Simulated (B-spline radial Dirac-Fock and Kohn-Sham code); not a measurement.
# Np⁶⁺: photoemission with 258 eV photons

System: Np⁶⁺, configuration [Rn] 5f1.

Input file task.json (cfg lists n, l and occupation; rrms is the nuclear radius in fm):

```json
{"items": [{
  "Z": 93,
  "q": 6,
  "cfg": [[1, 0, 2], [2, 0, 2], [2, 1, 6], [3, 0, 2], [3, 1, 6], [3, 2, 10], [4, 0, 2], [4, 1, 6], [4, 2, 10], [4, 3, 14], [5, 0, 2], [5, 1, 6], [5, 2, 10], [5, 3, 1], [6, 0, 2], [6, 1, 6]],
  "A": 237,
  "rrms": 5.7436,
  "do": ["binding", "quiet", "photo"],
  "hv": [29.8, 29.9, 54.4, 58.3, 59.2, 118.0, 140.0, 243.0, 258.0, 332.0, 398.0, 1050.0, 2130.0, 2500.0, 3340.0, 3410.0, 3770.0, 8710.0, 10000.0, 31900.0, 36200.0, 121000.0, 127000.0, 134000.0]
}]}
```

Run with: `python xray_run.py task.json out`

Method: the independent-particle Dirac-Slater model, thresholds from Dirac-Fock. Computed with a radial finite-basis atomic code. The asymmetry parameter β is from the dipole term alone. Kinetic energies are from the vacuum level. Open shells are spread statistically over j, without multiplet splitting.

| subshell | electrons | binding (eV) | kinetic (eV) | σ (kb) | β |
| --- | --- | --- | --- | --- | --- |
| 5d3/2 | 4 | 196.0 | 61.98 | 120 | 0.53 |
| 5d5/2 | 6 | 187.0 | 71.01 | 172 | -0.21 |
| 5f5/2 | 0.43 | 80.94 | 177.1 | 7.49 | -0.76 |
| 5f7/2 | 0.57 | 79.80 | 178.2 | 11.5 | -0.67 |
| 6s | 2 | 127.6 | 130.4 | 30.1 | 0.90 |
| 6p1/2 | 2 | 103.0 | 155.0 | 27.2 | 0.12 |
| 6p3/2 | 4 | 90.18 | 167.8 | 81.7 | -0.07 |

Branching ratios of the spin-orbit partners (statistical value in brackets): 5d 1.43 (1.50), 5f 1.54 (1.33), 6p 3.00 (2.00).

Run: 7.5 s of CPU time on 1 thread of Intel(R) Xeon(R) Platinum 8375C CPU @ 2.90GHz (shared host), peak memory 0.44 GiB.
